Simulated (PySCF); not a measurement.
FH5InN, neutral, multiplicity 1. Atoms are numbered in the order given.

```xyz
8

In    -0.1876     0.4337     0.0000
H     -0.6557     0.9119     1.5933
H     -0.6557     0.9119    -1.5933
F      1.6968    -0.3107     0.0000
N     -0.5026    -1.9256     0.0000
H     -0.8841    -2.3828    -0.8288
H     -0.8841    -2.3828     0.8288
H      0.5210    -2.0339     0.0000
```

Coordinates come from a B3LYP-D3(BJ)/def2-SVP optimisation. The def2 effective core potentials stand for the cores of In; spin–orbit coupling is left out.

Computed with B3LYP/def2-TZVPD run with PySCF.

Mulliken values depend strongly on the basis, most of all with diffuse functions as here. ESP charges are fitted to the potential on shells at 1.4 to 2.0 van der Waals radii. Atomic charges (e):

```csv
atom,ESP fit,Mulliken
In1,0.73,1.01
H2,-0.21,-0.22
H3,-0.21,-0.22
F4,-0.50,-0.70
N5,-0.71,-0.72
H6,0.30,0.27
H7,0.30,0.27
H8,0.30,0.32
```
